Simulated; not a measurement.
All-electron atom: Fm XXIV in [Xe] 4f14 5d9. Method: scalar-relativistic Kohn-Sham, PBEsol, spin-polarised, spherical densities, finite nucleus; open shells are filled with parallel spins first (spin-orbit coupling, left out, can overturn this in heavy ions); Fermi nuclear charge, rms radius 5.89 fm (estimated from 0.836 A^(1/3) + 0.57 fm); computed with a radial shooting solver on a logarithmic mesh with Libxc functionals.

Normalised radial functions P(r) = r R(r), r in bohr:

| r | 5p up | 5p down |
|---|---|---|
| 0.0009966 | 0.0083 | 0.0083 |
| 0.001151 | 0.0104 | 0.0104 |
| 0.001319 | 0.0129 | 0.0129 |
| 0.001511 | 0.0159 | 0.0160 |
| 0.001731 | 0.0197 | 0.0197 |
| 0.001999 | 0.0246 | 0.0246 |
| 0.00229 | 0.0303 | 0.0303 |
| 0.002624 | 0.0373 | 0.0373 |
| 0.00303 | 0.0464 | 0.0464 |
| 0.003472 | 0.0569 | 0.0569 |
| 0.003977 | 0.0696 | 0.0697 |
| 0.004557 | 0.0849 | 0.0850 |
| 0.005263 | 0.1044 | 0.1044 |
| 0.006029 | 0.1263 | 0.1263 |
| 0.006908 | 0.1520 | 0.1520 |
| 0.007914 | 0.1817 | 0.1818 |
| 0.00914 | 0.2177 | 0.2179 |
| 0.01047 | 0.2559 | 0.2561 |
| 0.012 | 0.2974 | 0.2976 |
| 0.01374 | 0.3411 | 0.3413 |
| 0.01587 | 0.3873 | 0.3875 |
| 0.01819 | 0.4278 | 0.4281 |
| 0.02083 | 0.4608 | 0.4611 |
| 0.02406 | 0.4815 | 0.4818 |
| 0.02757 | 0.4806 | 0.4809 |
| 0.03158 | 0.4525 | 0.4527 |
| 0.03618 | 0.3902 | 0.3905 |
| 0.04179 | 0.2818 | 0.2819 |
| 0.04788 | 0.1384 | 0.1384 |
| 0.05485 | -0.0391 | -0.0392 |
| 0.06284 | -0.2361 | -0.2362 |
| 0.07258 | -0.4386 | -0.4389 |
| 0.08315 | -0.5891 | -0.5895 |
| 0.09526 | -0.6613 | -0.6617 |
| 0.11 | -0.6147 | -0.6150 |
| 0.126 | -0.4358 | -0.4360 |
| 0.1444 | -0.1363 | -0.1363 |
| 0.1654 | 0.2373 | 0.2376 |
| 0.1911 | 0.6241 | 0.6245 |
| 0.2189 | 0.8768 | 0.8774 |
| 0.2508 | 0.9284 | 0.9288 |
| 0.2873 | 0.7305 | 0.7306 |
| 0.3318 | 0.2695 | 0.2691 |
| 0.3802 | -0.3109 | -0.3118 |
| 0.4356 | -0.8940 | -0.8952 |
| 0.499 | -1.3402 | -1.3410 |
| 0.5763 | -1.5565 | -1.5566 |
| 0.6603 | -1.4973 | -1.4967 |
| 0.7564 | -1.2402 | -1.2394 |
| 0.8736 | -0.8682 | -0.8676 |
| 1.001 | -0.5318 | -0.5317 |
| 1.147 | -0.2779 | -0.2781 |
| 1.314 | -0.1220 | -0.1222 |
| 1.517 | -0.0412 | -0.0414 |
| 1.738 | -0.0118 | -0.0118 |
| 1.991 | -0.0026 | -0.0026 |
| 2.282 | -0.0004 | -0.0004 |
| 2.635 | 0.0000 | 0.0000 |
| 3.019 | 0.0000 | 0.0000 |

5p up: eigenvalue -799.59 eV, 3 radial nodes at r = 0.0533, 0.152, 0.354 bohr, <r> = 0.615 bohr, 90 % of the charge inside 0.865 bohr. 5p down: eigenvalue -798.25 eV, 3 radial nodes at r = 0.0533, 0.152, 0.354 bohr, <r> = 0.615 bohr, 90 % of the charge inside 0.865 bohr.

Run time: the run behind this took 0.29 s of wall time on one thread (processor not recorded).
